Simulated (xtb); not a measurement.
H2Ga, charge +1, singlet, geometry from GFN2-xTB (such geometries of metal compounds can be far from the true shape).

Input for xtb:
```
$ xtb mol.xyz --gfn 2 --chrg 1 --json

# file mol.xyz
3

Ga     0.00000000     0.00000000     0.00000000
H     -0.00000000    -0.00000000    -1.56355402
H      0.00000000     0.00000000     1.56355402
```

### Question
What does this run give for the partial charges in atom order, HOMO-LUMO gap, total energy?

### Answer

- partial charges in atom order: Ga1 0.73, H2 0.13, H3 0.13
- HOMO-LUMO gap: 3.19 eV
- total energy: -1.6936 Eh
